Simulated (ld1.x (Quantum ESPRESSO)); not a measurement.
## Building the PAW potential for Pd (LDA (PZ), scalar-relativistic).

| Item | Value |
| --- | --- |
| Element | palladium (Pd) |
| Generator | ld1.x (Quantum ESPRESSO) 7.5 |
| Type | PAW |
| Functional | LDA (PZ) |
| Relativity | scalar-relativistic |
| Frozen core | [Ar] 3d10 |
| Valence charge | 18 |
| Reference configuration | 4s2 4p6 4d10 5s0 5p0 |
| Partial waves | 4s (bound): rcut 1.35, rcutus 1.85 bohr; 5s (bound, empty): rcut 1.35, rcutus 1.85 bohr; 4p (bound): rcut 1.45, rcutus 1.85 bohr; 5p (bound, empty): rcut 1.45, rcutus 1.85 bohr; 4d (bound): rcut 1.10, rcutus 1.25 bohr; 4d channel at 4.35 Ry: rcut 1.10, rcutus 1.25 bohr |
| Local potential | all-electron potential smoothed inside 0.95 bohr (lloc = -1) |
| Core correction | Bessel-smoothed model core inside 1.25 bohr |
| Augmentation charge | BESSEL, radius 0.90 bohr |

All-electron outer shells of the reference configuration (LDA (PZ), scalar-relativistic, ld1.x):

| shell | level (eV) | outermost node (bohr) | outermost maximum (bohr) |
| --- | --- | --- | --- |
| 3p | -515.83 | 0.15 | 0.34 |
| 3d | -325.96 | – | 0.28 |
| 4s | -85.44 | 0.45 | 0.85 |
| 4p | -51.36 | 0.46 | 0.91 |
| 4d | -4.31 | 0.45 | 1.10 |
| 5s | -3.62 | 1.15 | 2.64 |
| 5p | -0.36 | 1.31 | 4.09 |

Question: Is the overlap operator S = 1 + Σ q|β⟩⟨β| positive definite (Bessel basis up to 400 Ry)?

Answer: No: its lowest eigenvalue is -0.508, in the p channel, so the generalised eigenproblem breaks down once the basis is large enough.

Test run stopped at test 1 of 9 (negative rho).

The ghost test of this file was not conclusive. Its overlap operator is not positive definite in a basis up to 400 Ry (lowest eigenvalue s -0.09, p -0.51), so the file is unfit for use: the generalised eigenproblem breaks down once the basis is large enough, and its test numbers describe a broken file.

Time and hardware: the calculation behind this took 1.1 s of wall time on one thread (processor not recorded).
